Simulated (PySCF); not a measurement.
Geometry:
```
atom   x (Å)   y (Å)   z (Å)
  B1   0.146   0.292  -1.477
  N2   0.163   0.305   0.154
  C3   0.957  -0.800   0.701
  C4  -1.193   0.339   0.713
  H5   0.628   1.181   0.398
  H6   1.972  -0.745   0.290
  H7   0.505  -1.745   0.374
  H8   0.989  -0.766   1.802
  H9  -1.173   0.386   1.813
 H10  -1.723   1.208   0.306
 H11  -1.722  -0.568   0.392
 H12   1.323   0.335  -1.820
 H13  -0.485   1.289  -1.809
 H14  -0.408  -0.756  -1.794
```

Geometry: PBE0-D3(BJ)/def2-SVP; GIAO absolute shieldings from PySCF 2.14.0 with density-fitted response routines, gas phase, non-relativistic, averaged over equivalent atoms.

At PBE0/pcSseg-1 (118 basis functions, 30 s wall time on 1 thread of an AMD EPYC, shared host):
| atoms | σ (ppm) |
| --- | --- |
| B1 | 117.5 |
| N2 | 211.4 |
| C3/C4 | 139.6 |
| H5 | 28.84 |
| H6/H7/H8/H9/H10/H11 | 28.87 |
| H12/H13/H14 | 29.21 |

Question: Predict the values at KT2/pcSseg-1 on the same geometry.

Answer: 
```
              atoms  σ at KT2/pcSseg-1  change
                 B1              116.0    -1.5
                 N2              203.9    -7.5
              C3/C4              137.2    -2.4
                 H5              28.52   -0.32
H6/H7/H8/H9/H10/H11              28.74   -0.13
        H12/H13/H14              28.99   -0.22
```

The largest change is at N2 (nitrogen bonded to 2 C, B, H). Cost: 118 basis functions, 31 s wall time on 1 thread of an AMD EPYC, shared host.
